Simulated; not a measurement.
Values are calculated unless marked as measured or tabulated.
Removal energies from the polonium ion Po9+, [Xe] 4f14 5d7, by Delta-SCF beside the eigenvalue of the level emptied. Code: a radial shooting solver on a logarithmic mesh with Libxc functionals. Model: non-relativistic Kohn-Sham, PBE, spin-polarised, spherical densities, point nucleus. Open shells are filled with parallel spins first.

| removed from | final configuration | Delta-SCF (eV) | -eigenvalue (eV) |
|---|---|---|---|
| 5d | [Xe] 4f14 5d6 | 169.58 | 159.67 |
| 5p | [Kr] 4d10 4f14 5s2 5p5 5d7 | 236.23 | 225.28 |
| 5s | [Kr] 4d10 4f14 5s1 5p6 5d7 | 275.23 | 263.85 |
| 4f | [Xe] 4f13 5d7 | 349.28 | 329.57 |

Time and hardware: 5 timed runs behind this needed 0.15 to 0.16 s of wall time each (median 0.16 s), on one thread (processor not recorded).
